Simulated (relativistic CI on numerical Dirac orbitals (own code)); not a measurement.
## Fm⁷³⁺: q coefficients and field-shift factors

Calculated at this level of theory: Dirac-Coulomb-Breit CI, separate exchange-only KLI orbitals for each configuration, derivatives by finite differences, unscaled Slater integrals, QED left out (own radial code, finite nucleus).

Configuration list (outside the closed core [Ne]): 3s²3p⁶3d⁹, 3s²3p⁵3d¹⁰, 3s3p⁶3d¹⁰, 3s²3p⁶3d⁸4s, 3s²3p⁶3d⁸4p, 3s²3p⁴3d¹⁰4s, 3s²3p⁶3d⁸4d, 3s²3p⁵3d⁹4s. Levels of other configurations are missing.

With x = (α/α₀)² − 1 an excitation energy changes as ω = ω₀ + qx; K = 2q/ω₀ is the relative enhancement. Terms are leading LS components, so labels can repeat. The field-shift factor is F = δν/δ⟨r²⟩ for the transition from the lowest level.

Lowest level 3s²3p⁶3d⁹ ²D5/2.

| Level | ω₀ (cm⁻¹) | q (cm⁻¹) | K | F (GHz/fm²) |
| --- | --- | --- | --- | --- |
| 3s²3p⁶3d⁹ ²D3/2 | 2260414 | 2.342e+06 | 2.07 | 279 |
| 3s²3p⁵3d¹⁰ ²P°3/2 | 6969417 | 2.763e+06 | 0.793 | 558 |
| 3s²3p⁵3d¹⁰ ²P°1/2 | 18668309 | 2.064e+07 | 2.21 | -13700 |
| 3s3p⁶3d¹⁰ ²S1/2 | 21981974 | 2.17e+07 | 1.97 | -96900 |
| 3s²3p⁶3d⁸4s ⁴F9/2 | 26394746 | -8.489e+06 | -0.643 | 36400 |
| 3s²3p⁶3d⁸4s ²F7/2 | 26434954 | -8.473e+06 | -0.641 | 36400 |
| 3s²3p⁶3d⁸4s ²D5/2 | 26517312 | -8.471e+06 | -0.639 | 36400 |
| 3s²3p⁶3d⁸4s ²D3/2 | 26538669 | -8.461e+06 | -0.638 | 36400 |
| 3s²3p⁶3d⁸4s ²S1/2 | 26781373 | -8.434e+06 | -0.63 | 36400 |
| 3s²3p⁶3d⁸4p ⁴D°7/2 | 27769881 | -8.054e+06 | -0.58 | 6660 |
| 3s²3p⁶3d⁸4p ²G°9/2 | 27787275 | -8.059e+06 | -0.58 | 6620 |
| 3s²3p⁶3d⁸4p ²P°3/2 | 27891334 | -8.041e+06 | -0.577 | 6650 |
| 3s²3p⁶3d⁸4p ²F°5/2 | 27900833 | -8.043e+06 | -0.577 | 6630 |
| 3s²3p⁶3d⁸4p ²P°1/2 | 28162940 | -8.012e+06 | -0.569 | 6650 |
| 3s²3p⁶3d⁸4s ⁴F7/2 | 28652164 | -6.124e+06 | -0.427 | 36700 |
| 3s²3p⁶3d⁸4s ⁴F5/2 | 28665052 | -6.116e+06 | -0.427 | 36700 |
| 3s²3p⁶3d⁸4s ⁴P5/2 | 28771072 | -6.115e+06 | -0.425 | 36700 |
| 3s²3p⁶3d⁸4s ⁴P3/2 | 28783087 | -6.109e+06 | -0.424 | 36700 |
| 3s²3p⁶3d⁸4s ²G9/2 | 28817067 | -6.142e+06 | -0.426 | 36700 |
| 3s²3p⁶3d⁸4s ²G7/2 | 28829775 | -6.132e+06 | -0.425 | 36700 |
| 3s²3p⁶3d⁸4s ⁴P3/2 | 28841521 | -6.093e+06 | -0.423 | 36700 |
| 3s²3p⁶3d⁸4s ²P1/2 | 28867697 | -6.084e+06 | -0.422 | 36700 |
| 3s²3p⁶3d⁸4p ⁴G°7/2 | 30025948 | -5.7e+06 | -0.38 | 6900 |

At this charge energies of transitions that change n are usually good to better than 1 %, and those within a shell (Δn = 0) to a few per cent.
